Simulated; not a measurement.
Molecule: sum formula Si2NH4Cl3 (charge 0, singlet). SMILES: [SiH3]N[Si](Cl)(Cl)Cl

Atoms: Si1, N2, Si3, Cl4, Cl5, Cl6, H7, H8, H9, H10. Bonds: Si1-N2, Si1-H7, Si1-H8, Si1-H9, N2-Si3, N2-H10, Si3-Cl4, Si3-Cl5, Si3-Cl6.

Optimised bond lengths (Å) and angles (degrees) at several levels: HF/def2-TZVP with the program; SVWN5/def2-TZVP with the program; PBE/def2-TZVP with the program; r2SCAN/def2-TZVP with the program; B3LYP-D3(BJ)/def2-TZVP with the program; PBE0/def2-TZVP with the program; wB97X-V/def2-TZVP with the program.

```csv
coordinate,HF/def2-TZVP,SVWN5/def2-TZVP,PBE/def2-TZVP,r2SCAN/def2-TZVP,B3LYP-D3(BJ)/def2-TZVP,PBE0/def2-TZVP,wB97X-V/def2-TZVP
Si1-N2,1.739,1.740,1.759,1.746,1.748,1.745,1.748
Si1-H7,1.474,1.494,1.494,1.483,1.479,1.485,1.483
Si1-H8,1.472,1.493,1.493,1.482,1.478,1.483,1.482
N2-Si3,1.679,1.683,1.703,1.690,1.690,1.688,1.690
N2-H10,1.000,1.021,1.019,1.013,1.012,1.011,1.012
Si3-Cl4,2.039,2.029,2.054,2.040,2.047,2.037,2.035
Si3-Cl6,2.034,2.028,2.050,2.036,2.043,2.033,2.033
N2-Si1-H7,105.9,105.3,105.3,105.7,105.6,105.6,105.7
N2-Si1-H8,111.3,111.5,111.5,111.4,111.2,111.5,111.2
```
